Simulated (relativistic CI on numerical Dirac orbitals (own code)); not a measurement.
# Pa3+ (5f2) in a crystal field

Calculated by Dirac-Coulomb-Breit CI, orbitals from a KLI potential per configuration, a model potential for QED, valence Slater integrals scaled by 0.85, one configuration in a parametric crystal field (own radial code).

Field parameters in Wybourne normalisation; cubic f-shell fields have B⁴₄ = √(5/14) B⁴₀ and B⁶₄ = −√(7/2) B⁶₀. The field is a parameter set, without covalency.

S and J are read from ⟨S²⟩ = S(S + 1) and ⟨J²⟩ = J(J + 1) of each level; they are not fictitious spins.

D3h, B20 = 940, B40 = -640, B60 = -940, B66 = 730 cm⁻¹, the lowest 10 levels:

```json
{"E (cm⁻¹)": "0.0", "Degeneracy": "2", "S": "0.95", "J": "4.00"}
{"E (cm⁻¹)": "52.0", "Degeneracy": "1", "S": "0.94", "J": "4.00"}
{"E (cm⁻¹)": "185", "Degeneracy": "1", "S": "0.93", "J": "4.00"}
{"E (cm⁻¹)": "191", "Degeneracy": "2", "S": "0.94", "J": "4.00"}
{"E (cm⁻¹)": "404", "Degeneracy": "2", "S": "0.94", "J": "4.00"}
{"E (cm⁻¹)": "524", "Degeneracy": "1", "S": "0.94", "J": "4.00"}
{"E (cm⁻¹)": "4135", "Degeneracy": "2", "S": "1.00", "J": "4.84"}
{"E (cm⁻¹)": "4264", "Degeneracy": "2", "S": "1.00", "J": "4.84"}
{"E (cm⁻¹)": "4307", "Degeneracy": "1", "S": "1.00", "J": "5.00"}
{"E (cm⁻¹)": "4400", "Degeneracy": "1", "S": "1.00", "J": "4.99"}
```

D3h, B20 = 170, B40 = 590, B60 = -1960, B66 = 1740 cm⁻¹, the lowest 10 levels:

```json
{"E (cm⁻¹)": "0.0", "Degeneracy": "2", "S": "0.95", "J": "4.00"}
{"E (cm⁻¹)": "172", "Degeneracy": "1", "S": "0.95", "J": "4.01"}
{"E (cm⁻¹)": "198", "Degeneracy": "2", "S": "0.94", "J": "4.00"}
{"E (cm⁻¹)": "206", "Degeneracy": "2", "S": "0.94", "J": "4.01"}
{"E (cm⁻¹)": "298", "Degeneracy": "1", "S": "0.93", "J": "4.00"}
{"E (cm⁻¹)": "505", "Degeneracy": "1", "S": "0.92", "J": "4.00"}
{"E (cm⁻¹)": "4008", "Degeneracy": "2", "S": "0.99", "J": "4.27"}
{"E (cm⁻¹)": "4177", "Degeneracy": "2", "S": "0.99", "J": "4.56"}
{"E (cm⁻¹)": "4280", "Degeneracy": "1", "S": "1.00", "J": "5.01"}
{"E (cm⁻¹)": "4347", "Degeneracy": "2", "S": "1.00", "J": "4.93"}
```

Oh, B40 = 4380, B60 = 1150 cm⁻¹, the lowest 16 levels:

| E (cm⁻¹) | Degeneracy | Irrep | S | J |
| --- | --- | --- | --- | --- |
| 0.0 | 1 | A1 | 0.95 | 4.00 |
| 589 | 3 | T1 | 0.94 | 4.03 |
| 1011 | 2 | E | 0.92 | 3.98 |
| 1455 | 3 | T2 | 0.96 | 3.96 |
| 4472 | 2 | E | 0.98 | 4.03 |
| 4748 | 3 | T1 | 0.99 | 4.97 |
| 4899 | 3 | T2 | 0.99 | 4.60 |
| 5475 | 3 | T1 | 0.99 | 4.89 |
| 5751 | 3 | T2 | 0.95 | 2.92 |
| 6474 | 2 | E | 0.95 | 3.53 |
| 7432 | 1 | A1 | 0.73 | 4.44 |
| 7772 | 3 | T1 | 0.77 | 4.39 |
| 8132 | 3 | T2 | 0.96 | 4.08 |
| 8157 | 2 | E | 0.68 | 4.54 |
| 8587 | 3 | T1 | 0.88 | 3.53 |
| 8630 | 2 | E | 0.91 | 5.58 |

D4h, B20 = 2220, B40 = -1260, B44 = 2670, B60 = 60, B64 = -90 cm⁻¹, the lowest 16 levels:

```
E (cm⁻¹)  Degeneracy  Irrep     S     J
     0.0           1     A1  0.95  3.98
     131           1     A2  0.95  4.00
     165           2      E  0.94  4.00
     319           1     B1  0.93  4.00
     981           1     B2  0.94  3.97
    1122           2      E  0.94  3.98
    1214           1     A1  0.94  3.98
    4070           2      E  0.99  4.68
    4145           1     A1  0.98  4.48
    4355           1     A2  1.00  4.98
    4603           2      E  1.00  4.90
    4803           1     B2  1.00  4.97
    5155           1     B1  0.99  4.42
    5242           2      E  0.99  4.34
    5364           1     A1  0.95  2.96
    5378           1     A2  1.00  4.96
```

Oh, B40 = -2800, B60 = 1250 cm⁻¹, the lowest 10 levels:

```tsv
E (cm⁻¹)	Degeneracy	Irrep	S	J
0.0	3	T2	0.94	4.00
596	1	A1	0.96	4.00
624	3	T1	0.95	4.01
658	2	E	0.93	3.98
4249	2	E	0.99	4.66
4382	3	T2	0.98	3.83
4386	3	T1	1.00	4.98
4781	3	T1	1.00	4.98
5258	2	E	0.94	2.70
5541	3	T2	0.97	3.78
```

The next free-ion level lies 4199 cm⁻¹ above the lowest; the field splits the ground level into components whose J stays near 4 as long as their spread is small against that gap.

Levels of this model without a field, named by their leading LS term: ³H4 0, ³H5 4199, ³F2 4560, ¹G4 7389, ³F3 7533, ³H6 8101, ³F4 12501, ¹D2 16132 cm⁻¹.
